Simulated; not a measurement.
WCp2(C2H2) (C12H12W), relaxed as a singlet with RKS PBE-D4/def2-SVP, starting from the GFN2-xTB geometry. Force threshold 0.03 eV/Å.

In the def2 sets W takes a core potential; there is no spin–orbit coupling.

Start:

Cartesian coordinates in Å:
```
W -0.128 -0.093 0.026
C 1.515 0.986 1.111
C 1.623 -0.385 1.522
C 0.470 -0.689 2.271
C -0.347 0.482 2.345
C 0.292 1.521 1.641
H 2.345 1.588 0.760
H 2.493 -1.014 1.408
H 0.286 -1.607 2.817
H -1.238 0.576 2.954
H -0.002 2.559 1.632
C 1.050 0.843 -1.638
C -0.289 1.338 -1.794
C -1.102 0.241 -2.140
C -0.282 -0.928 -2.216
C 1.046 -0.565 -1.919
H 1.937 1.466 -1.643
H -0.585 2.376 -1.797
H -2.145 0.285 -2.431
H -0.616 -1.895 -2.574
H 1.918 -1.191 -2.031
C -1.413 -1.798 0.325
C -2.146 -0.748 0.409
H -1.504 -2.873 0.386
H -3.178 -0.477 0.577
```

(1) Estimate the energy that the relaxation releases and the steps that it takes.

(2) Does the start keep its bonding and symmetry?

(3) Predict the relaxed structure.

Results:

(1) 36.9 kJ/mol, in 5 steps; 8.5 s on 2 threads of AMD EPYC 7R13 on a shared host and a share (18 GiB) of an NVIDIA H100 80GB HBM3. No frequencies were taken in this run, so the end may be a saddle point.

(2) By distances, no bond broke or formed. The bond that changes most is W1–C12, from 2.24 to 2.28 Å (atoms count from 1). Point group C2v at the start, C2v at the end, both within 0.05 Å.

(3) 
```tsv
atom	x (Å)	y (Å)	z (Å)
W1	-0.117	-0.084	0.025
C2	1.552	1.012	1.127
C3	1.645	-0.389	1.483
C4	0.470	-0.688	2.245
C5	-0.346	0.479	2.321
C6	0.293	1.544	1.609
H7	2.329	1.589	0.620
H8	2.501	-1.054	1.322
H9	0.205	-1.672	2.646
H10	-1.335	0.530	2.788
H11	-0.044	2.585	1.557
C12	1.079	0.866	-1.669
C13	-0.278	1.365	-1.764
C14	-1.095	0.243	-2.115
C15	-0.278	-0.923	-2.191
C16	1.076	-0.567	-1.891
H17	1.969	1.479	-1.506
H18	-0.598	2.412	-1.712
H19	-2.183	0.262	-2.236
H20	-0.641	-1.939	-2.380
H21	1.950	-1.225	-1.950
C22	-1.384	-1.792	0.330
C23	-2.134	-0.722	0.400
H24	-1.453	-2.889	0.392
H25	-3.183	-0.422	0.552
```
Bond lengths: 12 × C–W 2.15 to 2.37 Å; 11 × C–C 1.31 to 1.45 Å; 12 × C–H 1.09 to 1.10 Å.
